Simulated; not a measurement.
Start from `O[B-]1(Cl)OC=CC=[O+]1` and change one atom or group to get `[Li-]1[O]C=CC=[O+]1`.

PBE0-D4/def2-TZVP geometries, multiplicity 1. Each molecule was computed in one conformer, which needn't be the lowest.

| property | `O[B-]1(Cl)OC=CC=[O+]1` |
| --- | --- |
| ideal-gas entropy at 298 K and 1 bar (rigid rotor, harmonic PBE0-D4/def2-TZVP) / J/(mol·K) | 365 |
| HOMO energy (B3LYP/def2-TZVPP) / eV | -7.83 |
| zero-point energy (PBE0-D4/def2-TZVP) / kJ/mol | 208.5 |
| HOMO energy (PBE0/def2-TZVPP) / eV | -8.06 |
| size of the dipole moment (ωB97M-V/def2-TZVPP) / D | 4.67 |
| LUMO energy (B3LYP/def2-TZVPP) / eV | -2.94 |

Q: Give the same properties after the change, and the shifts. (Estimate.)

A: Computed: 
```
                                                                                  property  `[Li-]1[O]C=CC=[O+]1`  shift
ideal-gas entropy at 298 K and 1 bar (rigid rotor, harmonic PBE0-D4/def2-TZVP) / J/(mol·K)                    301    -64
                                                       HOMO energy (B3LYP/def2-TZVPP) / eV                  -6.25   1.58
                                            zero-point energy (PBE0-D4/def2-TZVP) / kJ/mol                  153.4  -55.1
                                                        HOMO energy (PBE0/def2-TZVPP) / eV                  -6.43   1.63
                                        size of the dipole moment (ωB97M-V/def2-TZVPP) / D                   1.59  -3.08
                                                       LUMO energy (B3LYP/def2-TZVPP) / eV                  -1.20   1.74
```

With PBE0 the HOMO rises by 1.63 eV and the LUMO rises by 1.76 eV, so the gap widens by about 0.13 eV. PBE moves the HOMO by 1.37 eV and ωB97M-V by 1.70 eV. The zero-point energy changes by -55.1 kJ/mol with -9 modes. Dipoles are sizes alone; their direction can turn.

B3LYP here is the variant with VWN-RPA as its local correlation; programs differ in this.

Positive LUMOs are unbound, so they and the gaps depend on the basis.

Wall-clock times of runs on species here (9 to 12 atoms): PBE0-D4/def2-TZVPP single point (2 runs), 2.7 to 3.7 s each; B97M-V/def2-TZVPP single point (2 runs), 6 to 12 s each; wB97M-V/def2-TZVPP single point (2 runs), 8 to 15 s each; PBE0-D4/def2-TZVP relaxation (2 runs), 27 to 75 s each; PBE0-D4/def2-TZVP vibrational analysis (2 runs), 2.8 to 3.9 min each. They ran on 2 to 8 threads of AMD EPYC 7B13 (where recorded). Some hosts were shared, so the times are rough. The program was a development build.
